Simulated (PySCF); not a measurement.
**Trend along the halogens: MBi molecules**

PBE0 with double-zeta basis sets in PySCF, for the lowest determinant that a PBE0 search found; no spin–orbit coupling. De refers to high-spin ground-configuration atoms. A positive dipole means M(−)Bi(+).

```json
{"M": "F", "basis": "def2-SVP", "state (unpaired electrons)": "triplet (π ↑↑)", "Re (Å)": "2.046", "ωe (cm⁻¹)": "574", "De (eV)": "3.54", "μ (D)": "3.28"}
{"M": "Cl", "basis": "def2-SVP", "state (unpaired electrons)": "triplet (π ↑↑)", "Re (Å)": "2.469", "ωe (cm⁻¹)": "342", "De (eV)": "2.93", "μ (D)": "3.17"}
{"M": "Br", "basis": "def2-SVP", "state (unpaired electrons)": "triplet (π ↑↑)", "Re (Å)": "2.607", "ωe (cm⁻¹)": "228", "De (eV)": "2.65", "μ (D)": "2.98"}
{"M": "At", "basis": "def2-SVP", "state (unpaired electrons)": "triplet (π ↑↑)", "Re (Å)": "2.881", "ωe (cm⁻¹)": "148", "De (eV)": "2.08", "μ (D)": "2.07"}
```

Q: By what factor does the harmonic wavenumber vary along the series?

A: At PBE0 it runs from 148 cm⁻¹ (BiAt) to 574 cm⁻¹ (BiF), a factor of 3.88.

Down a group the atoms grow and get heavier, so bonds lengthen and wavenumbers fall; this series shows no clear exception.

These are scalar-relativistic numbers at best; spin–orbit coupling would shift them, the dissociation energy most. States were picked by a PBE0 search and need not be the measured ground states.
